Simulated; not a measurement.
Task: Species: Pa XVI. Configuration: [Xe] 4f14 5d8. Calculated with a radial shooting solver on a logarithmic mesh with Libxc functionals: Dirac Kohn-Sham, PBE, spin-unpolarised, spherical densities, finite nucleus; open shells fill j = l - 1/2 first; Fermi nuclear charge, rms radius 5.6995 fm. Some entries of the table are withheld. Estimate them.

| orbital | occ. | eigenvalue (eV) | <r> (bohr) |
|---|---|---|---|
| 1s1/2 | 2 | (1) | 0.01388 |
| 2s1/2 | 2 | -21214.76 | 0.05750 |
| 2p1/2 | 2 | -20478.77 | 0.04660 |
| 2p3/2 | 4 | -16853.47 | 0.05669 |
| 3s1/2 | 2 | -5531.131 | 0.1496 |
| 3p1/2 | 2 | -5192.275 | 0.1406 |
| 3p3/2 | 4 | -4359.179 | 0.1587 |
| 3d3/2 | 4 | -3813.213 | 0.1370 |
| 3d5/2 | 6 | -3643.113 | 0.1424 |
| 4s1/2 | 2 | -1591.839 | 0.3255 |
| 4p1/2 | 2 | -1438.776 | 0.3238 |
| 4p3/2 | 4 | -1222.222 | 0.3599 |
| 4d3/2 | 4 | -975.8206 | (2) |
| 4d5/2 | 6 | -935.7654 | (3) |
| 4f5/2 | 6 | (4) | (5) |
| 4f7/2 | 8 | (6) | (7) |
| 5s1/2 | 2 | -543.5569 | 0.6725 |
| 5p1/2 | 2 | -483.5093 | 0.6968 |
| 5p3/2 | 4 | -430.1715 | 0.7663 |
| 5d3/2 | 4 | (8) | (9) |
| 5d5/2 | 4 | (10) | (11) |

Result: 
(1) 1s1/2 eigenvalue (eV): -112896.6
(2) 4d3/2 <r> (bohr): 0.3569
(3) 4d5/2 <r> (bohr): 0.3678
(4) 4f5/2 eigenvalue (eV): -612.3487
(5) 4f5/2 <r> (bohr): 0.3575
(6) 4f7/2 eigenvalue (eV): -601.9667
(7) 4f7/2 <r> (bohr): 0.3629
(8) 5d3/2 eigenvalue (eV): -339.3102
(9) 5d3/2 <r> (bohr): 0.8354
(10) 5d5/2 eigenvalue (eV): -330.6563
(11) 5d5/2 <r> (bohr): 0.8562

Time and hardware: the run behind this took 0.17 s of wall time on one thread (processor not recorded).
